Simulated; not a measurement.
The numbers below are computed, except where a source is named.
Task: No IV, 99 electrons, occupied as [Rn] 5f13. Code: a radial shooting solver on a logarithmic mesh with Libxc functionals. Model: scalar-relativistic Kohn-Sham, PBE, spin-unpolarised, spherical densities, finite nucleus; Fermi nuclear charge, rms radius 5.9 fm (estimated from 0.836 A^(1/3) + 0.57 fm). Some entries of the table are withheld. Estimate them.

orbital,occ.,eigenvalue (eV),<r> (bohr),<1/r> (bohr^-1)
1s,2,-149969.8,0.01161,149.8
2s,2,-29244.56,0.04870,35.39
2p,6,-23288.11,0.04691,27.63
3s,2,-7639.320,0.1261,12.89
3p,6,-6023.388,0.1329,10.75
3d,10,-4839.745,0.1216,9.832
4s,2,-2078.288,(1),5.651
4p,6,-1552.813,0.2959,4.814
4d,10,-1101.652,0.3056,4.337
4f,14,(2),0.2945,3.997
5s,2,-504.0383,0.5455,2.628
5p,6,-334.4717,0.6208,2.218
5d,10,-178.4333,0.7147,1.868
6s,2,-94.0524,1.193,1.116
6p,6,-54.6339,1.505,0.8574
5f,13,-36.7057,1.006,1.319

Result: 
(1) 4s <r> (bohr): 0.2703
(2) 4f eigenvalue (eV): -651.3219

The calculation behind this took 0.13 s of wall time on one thread (processor not recorded).
